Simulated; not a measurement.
Born–Oppenheimer molecular dynamics of F3H4NSSi (10 atoms, charge 0, multiplicity 1). It starts from a rough guess of a transition structure, not a stationary point.

Computed with an electronic-structure code, UKS CAM-B3LYP-D4/STO-3G.

* ensemble: NVE (velocity Verlet)
* time step: 0.5 fs
* steps asked: 150
* starting velocities drawn for: 1000 K
* seed: 952381

Frames 0.5 fs apart, positions in Å, forces in eV/Å.

Velocities at 45 fs (Å/ps):

```
Si 4.97 1.04 6.87
S -2.17 -4.27 2.66
F -0.17 7.82 -3.52
F -1.45 -5.92 2.60
F 5.88 6.98 3.67
H 11.45 66.74 21.61
N -10.68 -2.39 -20.44
H -4.57 -73.38 -69.28
H 1.51 -42.67 15.86
H -9.78 22.04 -11.91
```

```xyz
10
Properties=species:S:1:pos:R:3:forces:R:3 time_fs=45 energy_less_start_eV=-0.674 T=1644
Si 0.002 -0.963 0.029 1.32 -1.03 1.36
S 0.615 0.199 1.668 0.38 0.78 1.40
F 0.876 -1.003 -1.274 1.38 0.27 -2.14
F 0.349 -2.468 0.544 0.21 -0.53 0.28
F -1.536 -1.166 -0.161 -3.08 -0.33 -0.28
H -0.182 1.671 -0.004 0.05 -0.41 0.40
N -0.619 0.984 -0.670 0.72 -0.31 3.49
H 1.917 -0.082 1.507 0.22 -0.13 0.03
H -0.558 1.464 -1.511 0.13 1.73 -4.70
H -1.608 0.975 -0.408 -1.34 -0.02 0.15
10
Properties=species:S:1:pos:R:3:forces:R:3 time_fs=45.5 energy_less_start_eV=-0.542 T=1524
Si 0.004 -0.962 0.032 1.21 -1.09 1.20
S 0.614 0.197 1.669 0.84 0.66 1.30
F 0.876 -0.999 -1.276 1.32 0.26 -2.00
F 0.348 -2.471 0.545 0.22 -0.46 0.25
F -1.534 -1.163 -0.159 -3.10 -0.37 -0.28
H -0.176 1.704 0.007 -0.61 -1.51 -0.71
N -0.624 0.983 -0.680 1.21 0.04 6.03
H 1.915 -0.119 1.472 -0.09 0.04 0.19
H -0.557 1.445 -1.508 0.26 2.47 -6.05
H -1.614 0.986 -0.414 -1.25 -0.03 0.08
10
Properties=species:S:1:pos:R:3:forces:R:3 time_fs=46 energy_less_start_eV=-0.448 T=1436
Si 0.007 -0.962 0.036 1.08 -1.14 1.01
S 0.613 0.195 1.671 1.29 0.51 1.19
F 0.876 -0.995 -1.278 1.25 0.25 -1.86
F 0.348 -2.474 0.547 0.24 -0.39 0.22
F -1.531 -1.159 -0.158 -3.10 -0.41 -0.28
H -0.172 1.733 0.017 -1.06 -2.28 -1.52
N -0.629 0.982 -0.689 1.43 0.67 7.17
H 1.913 -0.155 1.438 -0.41 0.22 0.36
H -0.555 1.431 -1.520 0.30 2.59 -6.25
H -1.624 0.997 -0.419 -1.02 -0.02 -0.03
10
Properties=species:S:1:pos:R:3:forces:R:3 time_fs=46.5 energy_less_start_eV=-0.443 T=1428
Si 0.010 -0.962 0.039 0.94 -1.21 0.82
S 0.612 0.193 1.672 1.72 0.36 1.06
F 0.876 -0.991 -1.281 1.18 0.23 -1.70
F 0.347 -2.477 0.548 0.25 -0.32 0.19
F -1.529 -1.156 -0.156 -3.07 -0.44 -0.28
H -0.170 1.757 0.023 -1.33 -2.74 -2.06
N -0.634 0.981 -0.696 1.50 1.64 6.80
H 1.910 -0.192 1.405 -0.70 0.42 0.55
H -0.553 1.424 -1.548 0.23 2.07 -5.20
H -1.636 1.008 -0.425 -0.70 -0.02 -0.18
10
Properties=species:S:1:pos:R:3:forces:R:3 time_fs=47 energy_less_start_eV=-0.488 T=1468
Si 0.012 -0.961 0.043 0.78 -1.28 0.60
S 0.612 0.191 1.674 2.08 0.21 0.93
F 0.877 -0.987 -1.284 1.10 0.22 -1.54
F 0.347 -2.480 0.549 0.26 -0.25 0.16
F -1.528 -1.153 -0.154 -3.03 -0.47 -0.27
H -0.172 1.774 0.024 -1.46 -2.97 -2.38
N -0.639 0.980 -0.703 1.50 2.74 5.41
H 1.905 -0.227 1.373 -0.94 0.61 0.73
H -0.550 1.422 -1.587 0.05 1.19 -3.31
H -1.649 1.019 -0.431 -0.33 -0.01 -0.33
10
Properties=species:S:1:pos:R:3:forces:R:3 time_fs=47.5 energy_less_start_eV=-0.518 T=1496
Si 0.015 -0.961 0.047 0.62 -1.35 0.38
S 0.611 0.189 1.675 2.36 0.08 0.80
F 0.877 -0.983 -1.286 1.01 0.21 -1.37
F 0.346 -2.483 0.551 0.26 -0.19 0.13
F -1.527 -1.149 -0.152 -2.96 -0.50 -0.26
H -0.176 1.784 0.019 -1.49 -3.00 -2.53
N -0.643 0.980 -0.708 1.41 3.69 3.64
H 1.897 -0.261 1.343 -1.10 0.79 0.91
H -0.547 1.423 -1.635 -0.16 0.28 -1.22
H -1.664 1.030 -0.438 0.04 -0.02 -0.47
10
Properties=species:S:1:pos:R:3:forces:R:3 time_fs=48 energy_less_start_eV=-0.505 T=1484
Si 0.018 -0.961 0.051 0.44 -1.43 0.15
S 0.611 0.187 1.677 2.57 -0.04 0.68
F 0.878 -0.979 -1.289 0.92 0.20 -1.19
F 0.345 -2.487 0.552 0.27 -0.13 0.10
F -1.526 -1.146 -0.151 -2.87 -0.52 -0.25
H -0.185 1.787 0.009 -1.42 -2.86 -2.53
N -0.647 0.980 -0.713 1.22 4.32 1.92
H 1.888 -0.292 1.315 -1.18 0.94 1.08
H -0.545 1.424 -1.685 -0.35 -0.45 0.64
H -1.678 1.041 -0.446 0.39 -0.04 -0.59
10
Properties=species:S:1:pos:R:3:forces:R:3 time_fs=48.5 energy_less_start_eV=-0.456 T=1439
Si 0.021 -0.962 0.055 0.25 -1.52 -0.09
S 0.610 0.185 1.679 2.68 -0.13 0.58
F 0.879 -0.975 -1.292 0.83 0.19 -1.01
F 0.345 -2.490 0.554 0.28 -0.07 0.08
F -1.525 -1.143 -0.149 -2.76 -0.53 -0.24
H -0.197 1.783 -0.008 -1.25 -2.55 -2.37
N -0.651 0.981 -0.718 0.92 4.56 0.43
H 1.875 -0.322 1.289 -1.18 1.07 1.22
H -0.543 1.424 -1.734 -0.48 -0.96 2.09
H -1.692 1.051 -0.455 0.70 -0.07 -0.69
10
Properties=species:S:1:pos:R:3:forces:R:3 time_fs=49 energy_less_start_eV=-0.398 T=1383
Si 0.024 -0.962 0.058 0.04 -1.59 -0.34
S 0.610 0.183 1.681 2.72 -0.19 0.49
F 0.880 -0.971 -1.296 0.74 0.17 -0.83
F 0.344 -2.493 0.555 0.29 -0.02 0.05
F -1.525 -1.140 -0.148 -2.63 -0.54 -0.22
H -0.212 1.773 -0.031 -0.96 -2.04 -2.03
N -0.654 0.983 -0.722 0.51 4.42 -0.87
H 1.860 -0.349 1.267 -1.10 1.17 1.34
H -0.542 1.422 -1.778 -0.55 -1.26 3.14
H -1.703 1.062 -0.466 0.95 -0.12 -0.74
10
Properties=species:S:1:pos:R:3:forces:R:3 time_fs=49.5 energy_less_start_eV=-0.344 T=1332
Si 0.027 -0.962 0.062 -0.17 -1.66 -0.59
S 0.610 0.181 1.683 2.68 -0.21 0.44
F 0.881 -0.967 -1.299 0.65 0.16 -0.64
F 0.344 -2.496 0.557 0.29 0.04 0.03
F -1.526 -1.137 -0.146 -2.49 -0.55 -0.20
H -0.229 1.758 -0.058 -0.54 -1.29 -1.49
N -0.658 0.985 -0.727 -0.01 3.89 -2.07
H 1.842 -0.373 1.247 -0.95 1.23 1.44
H -0.543 1.417 -1.814 -0.58 -1.42 3.84
H -1.713 1.072 -0.479 1.12 -0.18 -0.76
10
Properties=species:S:1:pos:R:3:forces:R:3 time_fs=50 energy_less_start_eV=-0.297 T=1285
Si 0.030 -0.963 0.066 -0.40 -1.71 -0.84
S 0.611 0.179 1.685 2.56 -0.20 0.41
F 0.882 -0.963 -1.302 0.55 0.15 -0.46
F 0.344 -2.500 0.558 0.30 0.08 0.00
F -1.526 -1.134 -0.144 -2.33 -0.56 -0.17
H -0.247 1.740 -0.089 0.03 -0.28 -0.70
N -0.662 0.989 -0.732 -0.64 3.00 -3.26
H 1.821 -0.395 1.231 -0.72 1.24 1.50
H -0.545 1.409 -1.841 -0.57 -1.47 4.27
H -1.719 1.082 -0.494 1.21 -0.24 -0.74
10
Properties=species:S:1:pos:R:3:forces:R:3 time_fs=50.5 energy_less_start_eV=-0.247 T=1237
Si 0.033 -0.964 0.070 -0.64 -1.75 -1.09
S 0.611 0.177 1.687 2.37 -0.14 0.42
F 0.883 -0.959 -1.306 0.46 0.13 -0.28
F 0.343 -2.503 0.560 0.31 0.13 -0.02
F -1.527 -1.131 -0.143 -2.16 -0.57 -0.15
H -0.266 1.722 -0.121 0.75 0.98 0.30
N -0.665 0.992 -0.738 -1.35 1.76 -4.47
H 1.799 -0.413 1.219 -0.42 1.22 1.53
H -0.549 1.397 -1.858 -0.52 -1.44 4.45
H -1.723 1.091 -0.510 1.19 -0.31 -0.69
```

Of the whole run (75 fs, mean temperature of the second half 1377 K): The conserved energy stayed within 1.4 meV per atom of its start (net change -1.1 meV per atom), so the integration is sound. The kinetic energy rose, since the run started high on the potential surface and went downhill. It ends in pieces (F3HSSi + H3N), so much of that is their flight and rotation, not heat. A run of 0.075 ps of so small a system gives no equilibrium averages. The orbitals were unrestricted but ended closed-shell. Limits of this set-up: minimal basis.

Run time: 13 min on 1 thread of Arm Neoverse V1 (shared host), peak memory 0.19 GiB.
